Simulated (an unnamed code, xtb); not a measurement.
**C6H3NO: which of two isomers lies lower**

Structure X: `C#C/C=C(/C#N)C=O`, a singlet. Structure Y: `N#C/C=C/C#CC=O`, a singlet. Both are isolated molecules in the gas phase, relaxed with B3LYP-D3(BJ)/def2-SVP, each in the lowest conformer that the search found.

X (Å):

```csv
atom,x (Å),y (Å),z (Å)
C,-3.0541,-1.7280,-0.2304
C,-1.8987,-1.5836,0.1173
C,-0.5699,-1.4591,0.5881
C,0.4318,-0.7869,-0.0487
C,1.7431,-0.7271,0.5238
C,0.2178,-0.0912,-1.3517
N,2.8060,-0.6781,0.9868
O,1.0833,0.5099,-1.9366
H,-4.0740,-1.8496,-0.5471
H,-0.3463,-1.9487,1.5423
H,-0.8229,-0.1745,-1.7448
```

Y (Å):

```xyz
11

C    -1.4361    2.0677   -0.2094
C    -1.2947    0.6526   -0.3027
C    -0.1287    0.0179   -0.0302
C     0.0230   -1.3858   -0.1201
C     0.1656   -2.5947   -0.1941
C     0.3657   -4.0282   -0.2734
N    -1.5701    3.2197   -0.1388
O    -0.4973   -4.8152   -0.5868
H    -2.1789    0.0853   -0.6085
H     0.7461    0.6030    0.2745
H     1.4012   -4.3609   -0.0175
```

Question: Estimate which is lower in electronic energy at CCSD(T)/def2-SVP + ΔMP2/def2-TZVPP, and by roughly how much.

Answer: Too close to call at this level: CCSD(T)/def2-SVP + ΔMP2/def2-TZVPP gives E(Y) − E(X) = +0.75 kcal/mol.

How the difference moves with the method:

| level | geometry | E(Y) − E(X) (kcal/mol) | departure from the last row (kcal/mol) | job, with rough time for the two |
| --- | --- | --- | --- | --- |
| GFN2-xTB | GFN2-xTB | −2.32 | −3.08 | optimisation |
| HF/STO-3G | GFN2-xTB | −1.91 | −2.67 | single point, 0.74 s |
| r2SCAN-D4/def2-SVP | GFN2-xTB | −0.32 | −1.07 | single point, 4.1 s |
| B3LYP-D3(BJ)/def2-SVP | B3LYP-D3(BJ)/def2-SVP | +0.10 | −0.66 | optimisation, 55 s |
| HF/def2-SVP | B3LYP-D3(BJ)/def2-SVP | +0.24 | −0.51 | part of the CCSD(T) run |
| MP2/def2-SVP | B3LYP-D3(BJ)/def2-SVP | +0.85 | +0.09 | part of the CCSD(T) run |
| CCSD(T)/def2-SVP | B3LYP-D3(BJ)/def2-SVP | +0.90 | +0.15 | single point |
| CCSD(T)/def2-SVP + ΔMP2/def2-TZVPP | B3LYP-D3(BJ)/def2-SVP | +0.75 |  | single point, 91 s |

As drawn, both hold the same kinds of bond in the same numbers.

The largest departure from CCSD(T)/def2-SVP + ΔMP2/def2-TZVPP is that of GFN2-xTB, 3.08 kcal/mol. A small imaginary or near-zero mode remains, so no thermal terms are given. The last row adds to CCSD(T) the change of the MP2 difference between the two basis sets, here −0.15 kcal/mol.

The correlated steps freeze 8 core orbitals. Programs: unnamed code, xtb 6.7.1; the last row on 2 threads of Intel(R) Xeon(R) Processor @ 2.70GHz on a shared host.
